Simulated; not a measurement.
Reactions of C2H6AlNS, SMILES `CC(=S)[NH][AlH2]`.

Calculated with an electronic-structure code (gas phase, PBE0-D4/def2-TZVP geometries, no zero-point term in ΔE). CCSD(T)/CBS adds triple-zeta CCSD(T) − MP2 to the extrapolated MP2 energy (def2 sets, frozen cores). This one scheme is used for every species, atoms too. Double bonds are as drawn, so ΔE can hold a change between cis and trans. No spin–orbit coupling; open shells (•) take unrestricted orbitals. Spin–orbit coupling would lower the free atoms: a little for Al, C, S. For Se outer-core shells are correlated without core-valence functions, so the limit isn't a true one: a few kJ/mol of doubt a bond, and 10 to 20 or more in all where bonds break to atoms. Scalar relativity is left out up to krypton. Each species was taken in one conformer, which may not be the lowest.

Question: Order these by ΔE at CCSD(T)/CBS, lowest first. (Estimate.)
A. `CC(=S)[NH][AlH2]` + H₂Se → `CC(=S)[SeH]` + `[NH2][AlH2]`
B. `CC(=S)[NH][AlH2]` + CH₃NH₂ → `CNC(C)=S` + `[NH2][AlH2]`
C. `CC(=S)[NH][AlH2]` + `C=N` → `C=[N][AlH2]` + `CC(N)=S`
D. `CC(=S)[NH][AlH2]` → Al• + 2 C• + 6 H• + N• + S•
E. `CC(=S)[NH][AlH2]` + `OC[SiH2][SiH3]` → `[AlH2][O]C[SiH2][SiH3]` + `CC(N)=S`
F. `CC(=S)[NH][AlH2]` + `F/C=C\S` → `F/C=C/[S][AlH2]` + `CC(N)=S`
G. `CC(=S)[NH][AlH2]` + `C[SeH]` → `C[Se][AlH2]` + `CC(N)=S`

Answer: E (-47.5 kJ/mol), G (-31.7 kJ/mol), B (-23.1 kJ/mol), F (-12.1 kJ/mol), C (+14.5 kJ/mol), A (+24.1 kJ/mol), D (+3919.4 kJ/mol).

Largest T1 diagnostic: 0.018, for Al•.

Wall times of runs on species here (3 to 14 atoms): PBE0-D4/def2-TZVP relaxation (15 runs), 3.7 s to 1.9 min each on 2 to 4 threads; PBE0-D4/def2-TZVP vibrational analysis (9 runs), 4.5 s to 1.7 min each on 2 threads. They ran on various AMD EPYC and Arm Neoverse processors (where recorded). Some hosts were shared with other jobs. The program was a development build.
